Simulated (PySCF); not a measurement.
CH₅AsGa, doublet, geometry from GFN2-xTB of the parent state (such geometries of metal compounds can be far from the true shape) (a state made from the parent by changing its charge; the spin is typed, not shown lowest); DF-CAMB3LYP/pcseg-1 run with PySCF.

Input for PySCF:
```python
from pyscf import gto, scf, dft

mol = gto.M(
    atom='''
Ga   -0.264802    0.699186   -0.520613
C    -0.835439    2.300768   -1.715439
H    -1.707112    2.797559   -1.276791
H    -1.092309    1.940710   -2.717274
H    -0.011525    3.018750   -1.790986
As    0.517462   -1.220068    0.918345
H    -0.398451   -2.089472    0.084190
H    -0.645368   -0.884676    1.827087
''',
    basis='pcseg-1',
    charge=0,
    spin=1,
    verbose=4,
)

mf = dft.ROKS(mol)
mf.xc = 'camb3lyp'
mf = mf.density_fit(auxbasis='def2-universal-jkfit')
mf.kernel()
```

It wrote (shortened):

```
PySCF version 2.14.0

[INPUT] verbose = 4
[INPUT] num. atoms = 8
[INPUT] num. electrons = 75
[INPUT] charge = 0
[INPUT] spin (= nelec alpha-beta = 2S) = 1
[INPUT] symmetry False subgroup None
[INPUT] Mole.unit = angstrom
[INPUT] Symbol           X                Y                Z      unit          X                Y                Z       unit  Magmom
[...]
nuclear repulsion = 359.882742248484
number of shells = 19
number of NR pGTOs = 224
number of NR cGTOs = 93
basis = pcseg-1
ecp = {}

******** <class 'pyscf.df.df_jk.DFROKS'> ********
method = DFROKS
initial guess = minao
damping factor = 0
level_shift factor = 0
DIIS = <class 'pyscf.scf.diis.CDIIS'>
diis_start_cycle = 1
diis_space = 8
diis_damp = 0
SCF conv_tol = 1e-09
SCF conv_tol_grad = None
SCF max_cycles = 50
direct_scf = False
num. doubly occ = 37  num. singly occ = 1
XC library pyscf.dft.libxc version 7.1.2
    S. Lehtola, C. Steigemann, M. J. T. Oliveira, and M. A. L. Marques,  SoftwareX 7, 1–5 (2018)
XC functionals = camb3lyp
    T. Yanai, D. P. Tew, and N. C. Handy,  Chem. Phys. Lett. 393, 51 (2004)
radial grids:
    Treutler-Ahlrichs [JCP 102, 346 (1995); DOI:10.1063/1.469408] (M4) radial grids

becke partition: Becke, JCP 88, 2547 (1988); DOI:10.1063/1.454033
pruning grids: <function nwchem_prune>
grids dens level: 3
symmetrized grids: False
atomic radii adjust function: <function treutler_atomic_radii_adjust>
small_rho_cutoff = 0
Set gradient conv threshold to 3.16228e-05
tot grids = 104488
******** <class 'pyscf.df.df.DF'> ********
auxbasis = def2-universal-jkfit
Create RSH-DF object <pyscf.df.df.DF object> for omega=0.33
******** <class 'pyscf.df.df.DF'> ********
auxbasis = auxmol.basis = def2-universal-jkfit
init E= -4200.10775182088
[...]
cycle= 1 E= -4201.47811631472  delta_E= -1.37  |g|= 0.319  |ddm|= 2.18
[...]
cycle= 2 E= -4201.48380615702  delta_E= -0.00569  |g|= 0.317  |ddm|= 0.857
[...]
cycle= 3 E= -4201.51554719958  delta_E= -0.0317  |g|= 0.032  |ddm|= 0.348
[...]
cycle= 4 E= -4201.51621495046  delta_E= -0.000668  |g|= 0.0193  |ddm|= 0.115
[...]
cycle= 5 E= -4201.51665102921  delta_E= -0.000436  |g|= 0.00888  |ddm|= 0.088
[...]
cycle= 6 E= -4201.51691296101  delta_E= -0.000262  |g|= 0.00733  |ddm|= 0.0677
[...]
cycle= 7 E= -4201.51753007467  delta_E= -0.000617  |g|= 0.00646  |ddm|= 0.197
[...]
cycle= 8 E= -4201.5179164528  delta_E= -0.000386  |g|= 0.00484  |ddm|= 0.164
[...]
cycle= 9 E= -4201.51805313483  delta_E= -0.000137  |g|= 0.00378  |ddm|= 0.0736
[...]
cycle= 10 E= -4201.51824624225  delta_E= -0.000193  |g|= 0.00497  |ddm|= 0.283
[...]
cycle= 11 E= -4201.51826175302  delta_E= -1.55e-05  |g|= 0.00262  |ddm|= 0.0175
[...]
cycle= 12 E= -4201.51826768068  delta_E= -5.93e-06  |g|= 0.00148  |ddm|= 0.00857
[...]
cycle= 13 E= -4201.51827167773  delta_E= -4e-06  |g|= 0.000447  |ddm|= 0.0203
[...]
cycle= 14 E= -4201.51827248664  delta_E= -8.09e-07  |g|= 0.000432  |ddm|= 0.00303
[...]
cycle= 15 E= -4201.51827622203  delta_E= -3.74e-06  |g|= 0.000466  |ddm|= 0.012
[...]
cycle= 16 E= -4201.51825349085  delta_E= 2.27e-05  |g|= 0.000651  |ddm|= 0.0798
[...]
cycle= 17 E= -4201.51824780922  delta_E= 5.68e-06  |g|= 0.000557  |ddm|= 0.025
[...]
cycle= 18 E= -4201.5182475434  delta_E= 2.66e-07  |g|= 0.00043  |ddm|= 0.00412
[...]
cycle= 19 E= -4201.51821509715  delta_E= 3.24e-05  |g|= 0.00336  |ddm|= 0.179
[...]
cycle= 20 E= -4201.51821984176  delta_E= -4.74e-06  |g|= 0.00269  |ddm|= 0.0318
[...]
cycle= 21 E= -4201.51822450705  delta_E= -4.67e-06  |g|= 0.00207  |ddm|= 0.0287
[...]
cycle= 22 E= -4201.51822640891  delta_E= -1.9e-06  |g|= 0.00174  |ddm|= 0.00969
[...]
cycle= 23 E= -4201.51822788744  delta_E= -1.48e-06  |g|= 0.00152  |ddm|= 0.00822
[...]
cycle= 24 E= -4201.51824144125  delta_E= -1.36e-05  |g|= 0.000697  |ddm|= 0.0734
[...]
cycle= 25 E= -4201.51823656676  delta_E= 4.87e-06  |g|= 0.00058  |ddm|= 0.0257
[...]
cycle= 26 E= -4201.51822469465  delta_E= 1.19e-05  |g|= 0.00105  |ddm|= 0.0789
[...]
cycle= 27 E= -4201.51822402152  delta_E= 6.73e-07  |g|= 0.000636  |ddm|= 0.0103
[...]
cycle= 28 E= -4201.51822137119  delta_E= 2.65e-06  |g|= 0.000155  |ddm|= 0.0343
[...]
cycle= 29 E= -4201.51822159181  delta_E= -2.21e-07  |g|= 0.00052  |ddm|= 0.00583
[...]
cycle= 30 E= -4201.51821985369  delta_E= 1.74e-06  |g|= 0.000599  |ddm|= 0.0348
[...]
cycle= 31 E= -4201.51821942146  delta_E= 4.32e-07  |g|= 0.000333  |ddm|= 0.0345
[...]
cycle= 32 E= -4201.51821951034  delta_E= -8.89e-08  |g|= 6.7e-05  |ddm|= 0.00982
[...]
cycle= 33 E= -4201.5182194878  delta_E= 2.25e-08  |g|= 0.000127  |ddm|= 0.00957
[...]
cycle= 34 E= -4201.51821949596  delta_E= -8.16e-09  |g|= 2e-05  |ddm|= 0.00061
[...]
cycle= 35 E= -4201.51821949412  delta_E= 1.84e-09  |g|= 2.65e-06  |ddm|= 0.00174
[...]
cycle= 36 E= -4201.51821949399  delta_E= 1.31e-10  |g|= 1.36e-06  |ddm|= 0.000424
[...]
Extra cycle  E= -4201.518219494  delta_E= -1.09e-11  |g|= 1.15e-06  |ddm|= 5.21e-06
converged SCF energy = -4201.518219494
```
